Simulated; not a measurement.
The numbers below are computed, except where a source is named.
Species: Es4+. Configuration: [Rn] 5f9. Level of theory: Dirac Kohn-Sham, SOGGA, spin-unpolarised, spherical densities, point nucleus; open shells fill j = l - 1/2 first (a radial shooting solver on a logarithmic mesh with Libxc functionals).

Spin-orbit splittings of the eigenvalues, e(l+1/2) - e(l-1/2), with zeta = 2 splitting/(2l+1) and mean radii in bohr:

shell,occ.,splitting (eV),zeta (eV),<r> j=l-1/2,<r> j=l+1/2
2p,6,5555,3703,0.04024,0.05149
3p,6,1305,869.7,0.1229,0.1430
3d,10,252.2,100.9,0.1227,0.1285
4p,6,352.7,235.1,0.2808,0.3194
4d,10,62.84,25.14,0.3133,0.3244
4f,14,17.34,4.955,0.3076,0.3129
5p,6,90.85,60.56,0.5957,0.6765
5d,10,13.52,5.409,0.7399,0.7672
5f,9,2.014,0.5755,1.043,1.069
6p,6,15.82,10.55,1.370,1.590
6d,0,1.432,0.5729,2.080,2.160
7p,0,3.224,2.149,3.103,3.464

Cost: the run behind this took 0.23 s on one thread (processor not recorded).
